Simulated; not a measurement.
Problem. Isoelectronic series with 1 electrons, each ion in its NIST ground configuration. All-electron calculation, scalar-relativistic Kohn-Sham, r2SCAN, spin-polarised, spherical densities, finite nucleus; open shells are filled with parallel spins first (spin-orbit coupling, left out, can overturn this in heavy ions); meta-GGA in the generalised Kohn-Sham scheme; Fermi nuclear charge, rms radius of each element as measured or else 0.836 A^(1/3) + 0.57 fm. Program: a radial shooting solver on a logarithmic mesh with Libxc functionals. Total energies (hartree) and orbital eigenvalues (eV) (* marks an orbital that is empty in some or all of the ions):

| ion | configuration | E (hartree) | 2p up* | 2s up* | 1s up |
|---|---|---|---|---|---|
| Se33+ | 1s1 | -587.20422 | -3738.514 | -3783.036 | -15782.94 |
| In48+ | 1s1 | -1241.58188 | -7984.206 | -8183.344 | -33495.70 |
| Xe53+ | 1s1 | -1519.49968 | -9772.531 | -10073.36 | -41025.09 |
| Pr58+ | 1s1 | -1829.6187 | -11754.09 | -12194.86 | -49429.49 |
| Gd63+ | 1s1 | -2173.7006 | -13933.62 | -14563.27 | -58756.63 |
| Tm68+ | 1s1 | -2553.9085 | -16316.37 | -17197.32 | -69065.11 |
| W73+ | 1s1 | -2972.7533 | -18908.13 | -20119.28 | -80422.97 |
| Au78+ | 1s1 | -3433.3405 | -21715.28 | -23356.53 | -92914.33 |
| Po83+ | 1s1 | -3939.3351 | -24744.82 | -26942.12 | -106638.5 |
| Ac88+ | 1s1 | -4495.3159 | -28004.43 | -30917.33 | -121719.4 |
| Pu93+ | 1s1 | -5106.6197 | -31502.56 | -35332.12 | -138301.6 |
| Es98+ | 1s1 | -5781.1262 | -35248.32 | -40256.00 | -156598.5 |
| Rf103+ | 1s1 | -6526.7335 | -39251.90 | -45767.25 | -176823.8 |
| Mt108+ | 1s1 | -7355.3454 | -43524.28 | -51977.07 | -199299.6 |

Estimate the row of Ru43+ (1s1).

Solution. E (hartree) -994.36364; 2p up* -6384.874; 2s up* -6511.865; 1s up -26800.64.

Time and hardware: 15 timed runs behind this took 0.03 s of wall time each, on one thread (processor not recorded).
